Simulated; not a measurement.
Isolated molecules relaxed with PBE0-D4/def2-TZVP; ΔE leaves out vibrations. CCSD(T)/CBS is the MP2 limit (def2-TZVPP, def2-QZVPP) plus CCSD(T) − MP2 in def2-TZVPP, frozen cores. This one scheme is used for every species. Functionals use def2-TZVPP. B3LYP here is the variant with VWN-RPA as its local correlation; programs differ in this. def2 core potentials past Kr. For Te outer-core shells are correlated without core-valence functions, which leaves a few kJ/mol of doubt a bond. Each species was taken in one conformer, which may not be the lowest.

`N[SiH2][TeH]` + `C[SiH](O)F` → `C[Si](O)(F)[TeH]` + `N[SiH3]`  (formal exchange of groups at a Te–Si bond)

```tsv
level	ΔE (kJ/mol)	difference from CCSD(T)/CBS
r2SCAN-D4	5.2	-0.6
PBE0-D4	5.3	-0.5
ωB97M-V	3.8	-2.0
r2SCAN	5.8	0.0
B3LYP	8.3	2.5
HF/def2-TZVPP	9.3	3.5
SCS-MP2/def2-TZVPP	5.9	0.1
CCSD/def2-TZVPP	6.1	0.3
HF/def2-QZVPP	9.7	3.9
MP2/def2-QZVPP	5.6	-0.2
CCSD(T)/CBS	5.8	0
```

Largest T1 diagnostic among the species: 0.011.

The D4 term adds −3.9 kJ/mol with B3LYP and −2.1 kJ/mol with PBE0; it sums over pairs of atoms, weighted by their polarisabilities, and B3LYP, whose exchange is more repulsive, gets the larger term. In def2-TZVPP, CCSD(T) changes the Hartree–Fock value by −3.8 kJ/mol (the triples alone add −0.6 kJ/mol) and MP2 changes it by −4.0 kJ/mol.

CCSD(T)/CBS has its own doubt, a few kJ/mol and more with outer-core shells, so smaller differences from it don't rank the levels.

Wall times of runs on species here (7 to 10 atoms): PBE0-D4/def2-TZVPP single point (4 runs), 0.6 to 2.7 s each; wB97M-V/def2-TZVPP single point (4 runs), 2.3 to 11 s each; PBE0-D4/def2-TZVP relaxation (4 runs), 4 to 77 s each; PBE0-D4/def2-TZVP vibrational analysis (3 runs), 15 s to 1.8 min each. They ran on 2 to 4 threads of AMD EPYC 9R14 or Arm Neoverse V2 (where recorded). Some hosts were shared with other jobs. The program was a development build.
